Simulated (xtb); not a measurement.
xtb input:

```bash
xtb mol.xyz --gfn 2 --sp --chrg 1 --uhf 1
```
mol.xyz:
```
4

Nb     0.11049994    -0.10451689    -0.22926651
O     -1.43258681    -0.80977544     0.22093357
O     -0.52120919     1.50638418    -0.41412840
F      1.23331892    -0.14307527     1.21616508
```

What final total energy does it print?

-14.01164 Eh (GFN2-xTB).
